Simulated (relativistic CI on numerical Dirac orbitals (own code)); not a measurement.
## Line list: Electric-dipole lines, Rn⁷⁴⁺

These numbers are calculated, not measured: Dirac-Coulomb-Breit CI, KLI orbitals optimised for each configuration, QED by a radiative potential, unscaled Slater integrals (own radial code, finite nucleus).

CI space (outside the closed core [Ne]): 3s2, 3s.3p, 3p2, 3s.3d, 3d2, 3p.3d, 3p.4s, 3d.4s, 3s.4s, 3s.4p, 3s.4d, 3s.4f, 3s.5s, 3s.5p, 3s.5d, 4s2. Levels of other configurations are missing.

```csv
λ vac (nm),Lower,Upper,A (s⁻¹),log gf,S velocity/length
0.18340,3s.3p 3P°_1 [3],3s.5d 3D_2 [65],1.00e+14,-0.60,0.95
0.20481,3s.3p 3P°_2 [5],3s.5d 3D_3 [66],1.21e+14,-0.27,0.97
0.20632,3s.3p 1P°_1 [6],3s.5d 1D_2 [67],1.09e+14,-0.46,0.97
0.24501,3s2 1S_0 [1],3s.4p 1P°_1 [43],8.10e+13,-0.66,0.99
0.24952,3s.3p 3P°_0 [2],3s.4d 3D_1 [44],1.13e+14,-0.50,0.98
0.25048,3s.3p 3P°_1 [3],3s.4d 3D_2 [45],1.66e+14,-0.11,0.98
0.26124,3s2 1S_0 [1],3s.4p 3P°_1 [39],8.54e+13,-0.58,0.99
0.28985,3s.3p 3P°_2 [5],3s.4d 3D_3 [46],2.29e+14,0.30,0.98
0.29280,3s.3p 1P°_1 [6],3s.4d 1D_2 [47],2.04e+14,0.12,0.98
0.30166,3p2 1D_2 [7],3s.4f 3F°_3 [49],9.78e+13,-0.03,0.99
0.30447,3s.3d 3D_1 [9],3s.4f 3F°_2 [48],4.07e+14,0.45,0.99
0.30575,3s.3d 3D_2 [10],3s.4f 3F°_3 [49],3.49e+14,0.53,0.99
0.31495,3s.3d 3D_3 [11],3s.4f 3F°_4 [50],4.66e+14,0.79,0.99
0.31598,3s.3d 1D_2 [12],3s.4f 1F°_3 [51],4.39e+14,0.66,0.98
0.33425,3s.3p 3P°_2 [5],3s.4s 3S_1 [36],9.23e+13,-0.33,0.98
0.33463,3p.3d 3F°_4 [23],3d.4s 3D_3 [56],6.93e+13,-0.09,1.01
0.33528,3p2 1D_2 [7],3p.4s 3P°_1 [41],6.70e+13,-0.47,1.01
0.63878,3s.4p 3P°_2 [42],3s.5d 3D_3 [66],4.32e+13,0.27,1.00
1.2091,3p.3d 3F°_2 [13],3d2 3F_2 [27],6.11e+12,-0.17,0.99
1.2136,3s.3p 3P°_1 [3],3s.3d 3D_2 [10],1.18e+13,0.11,1.02
1.2143,3s.3p 3P°_0 [2],3s.3d 3D_1 [9],4.33e+12,-0.54,1.03
1.2269,3p2 3P_0 [4],3p.3d 3D°_1 [14],7.93e+12,-0.27,1.03
1.2284,3p.3d 3F°_3 [16],3d2 1G_4 [31],5.21e+12,0.03,1.09
1.2318,3p2 1D_2 [7],3p.3d 3D°_2 [19],6.02e+12,-0.16,1.01
1.2402,3s.3p 3P°_2 [5],3p2 3P_2 [17],7.68e+12,-0.05,0.99
1.2475,3s.3d 3D_3 [11],3p.3d 3D°_3 [25],4.24e+12,-0.16,0.98
1.2502,3s.3p 3P°_0 [2],3p2 3P_1 [8],4.84e+12,-0.47,1.00
1.2535,3s.3d 1D_2 [12],3p.3d 1P°_1 [26],7.94e+12,-0.25,0.90
1.2557,3s2 1S_0 [1],3s.3p 1P°_1 [6],1.05e+13,-0.13,1.01
1.2590,3s.3d 3D_1 [9],3p.3d 3P°_1 [22],6.05e+12,-0.36,0.96
1.2637,3p.3d 3D°_1 [14],3d2 3F_2 [27],5.50e+12,-0.18,1.06
1.2674,3s.3p 1P°_1 [6],3p2 1S_0 [18],1.50e+13,-0.44,0.97
1.2740,3s.3d 1D_2 [12],3p.3d 3D°_3 [25],2.95e+12,-0.30,1.00
1.2754,3s.3d 3D_1 [9],3p.3d 3D°_2 [19],3.86e+12,-0.33,1.00
1.2866,3s.3d 3D_2 [10],3p.3d 3F°_3 [20],1.16e+13,0.31,1.02
1.2942,3s.3d 3D_3 [11],3p.3d 3F°_4 [23],7.02e+12,0.20,1.00
1.2993,3s.3p 1P°_1 [6],3p2 3P_2 [17],7.48e+12,-0.02,1.00
1.3032,3s.3d 1D_2 [12],3p.3d 3P°_2 [24],5.76e+12,-0.13,0.97
2.9185,3s.3p 3P°_2 [5],3s.3d 3D_3 [11],5.26e+11,-0.33,1.06
2.9594,3p2 3P_2 [17],3p.3d 3D°_3 [25],8.83e+11,-0.09,1.09
3.0739,3s.4s 3S_1 [36],3s.4p 3P°_2 [42],1.81e+12,0.11,0.97
3.0750,3s.4p 3P°_1 [39],3s.4d 3D_2 [45],1.62e+12,0.06,1.01
3.0997,3s.3p 1P°_1 [6],3s.3d 1D_2 [12],4.42e+11,-0.50,1.07
3.1767,3p.3d 3D°_3 [25],3d2 3F_4 [33],6.52e+11,-0.05,1.17
6.1659,3s.5s 3S_1 [58],3s.5p 3P°_2 [62],5.85e+11,0.22,1.01
```

Terms are leading LS components. Brackets give the number of a level in order of energy, since labels repeat. The list gives strong lines, with weight on those to low levels. Levels whose partners in the same complex of configurations lie outside the list can be far off, and so can their lines. Rates are taken at the computed energies, electric ones in the length gauge. A velocity-to-length ratio far from 1 marks an uncertain rate.

At this charge energies of transitions that change n are usually good to better than 1 %, and those within a shell (Δn = 0) to a few per cent.

Question: From the table, what is the radiative lifetime of 3p.3d 3D°_3?

Answer: The listed rates from this level add up to about 8.07e+12 s⁻¹, 100 % of its decay; with all channels τ = 1.24e-13 s.

LS names give the leading component of a level, which can be under half, so a name can repeat, a term be missing and a line seem to break the LS rules.

Timing: the run behind this needed 0.64 s on one thread (processor not recorded).
